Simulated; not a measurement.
Reactions of Cl3H3OSi2, SMILES `Cl[SiH2]O[SiH](Cl)Cl`.

Computed with an electronic-structure code on PBE0-D4/def2-TZVP structures; ΔE is electronic, products minus reactants. CCSD(T)/CBS adds triple-zeta CCSD(T) − MP2 to the extrapolated MP2 energy (def2 sets, frozen cores). This one scheme is used for every species. Functionals use def2-TZVPP. Each species was taken in one conformer, which may not be the lowest.

```
                                                                                     reaction  PBE0-D4 (kcal/mol)  PBE-D4 (kcal/mol)  B2PLYP (kcal/mol)  ωB97X-V (kcal/mol)  CCSD(T)/CBS(def2) (kcal/mol)
    `Cl[SiH2]O[SiH](Cl)Cl` + `C[SiH2][SiH](O)F` → `C[SiH2][SiH](Cl)Cl` + `O[SiH](F)O[SiH2]Cl`                -7.5               -7.1               -7.0                -6.9                          -7.5
                                   `Cl[SiH2]O[SiH](Cl)Cl` + H₂O → `O[SiH](Cl)O[SiH2]Cl` + HCl                -2.7               -2.5               -4.5                -4.2                          -3.4
                    `Cl[SiH2]O[SiH](Cl)Cl` + `CN[SiH3]` → `[SiH3]N[SiH](Cl)Cl` + `CO[SiH2]Cl`                13.3               12.6               13.8                13.4                          14.0
                                `Cl[SiH2]O[SiH](Cl)Cl` + `BC` → `B[SiH2]Cl` + `CO[SiH](Cl)Cl`                53.9               51.9               56.6                54.6                          56.8
                                          `Cl[SiH2]O[SiH](Cl)Cl` → `O[SiH](Cl)Cl` + `[SiH]Cl`                74.3               69.7               72.6                76.6                          74.7
                                             `Cl[SiH2]O[SiH](Cl)Cl` → `O[SiH](Cl)[SiH](Cl)Cl`                27.4               24.6               32.8                31.1                          31.9
`Cl[SiH2]O[SiH](Cl)Cl` + `O[SiH](F)S[SiH2]Cl` → `Cl[SiH2]S[SiH](Cl)Cl` + `O[SiH](F)O[SiH2]Cl`                -2.1               -2.0               -1.4                -1.3                          -2.0
                  `Cl[SiH2]O[SiH](Cl)Cl` + `N#C[SiH3]` → `N#C[SiH2]Cl` + `[SiH3]O[SiH](Cl)Cl`                 4.7                4.7                4.2                 4.6                           4.6
        `Cl[SiH2]O[SiH](Cl)Cl` + `F[Si](S)(Cl)Cl` → `F[Si](Cl)(Cl)S[SiH2]Cl` + `O[SiH](Cl)Cl`                 9.3                8.0               13.5                12.2                          12.1
                       `Cl[SiH2]O[SiH](Cl)Cl` + `BN(C)CC` → `Cl[SiH2]O[SiH2]Cl` + `CCN(C)BCl`                 2.2                2.0                2.0                 2.1                           2.5
```

Largest T1 diagnostic: 0.013, for `N#C[SiH3]`.

Wall times of runs on species here (2 to 15 atoms): PBE-D4/def2-TZVPP single point (26 runs), 0.25 to 20 s each on 2 to 4 threads, plus one NVIDIA H100 GPU for 7 of the runs; wB97X-V/def2-TZVPP single point (26 runs), 0.5 to 21 s each on 2 to 4 threads, plus one NVIDIA H100 GPU for 7 of the runs; CCSD(T)/def2-TZVPP single point (26 runs), 0.25 s to 14 min each on 2 to 4 threads, plus one NVIDIA H100 GPU for 9 of the runs; PBE0-D4/def2-TZVP vibrational analysis (17 runs), 0.8 s to 17 min each on 2 to 4 threads. They ran on various AMD EPYC, Arm Neoverse and Intel Xeon processors (where recorded). Some hosts and some GPUs were shared, and the program was a development build.
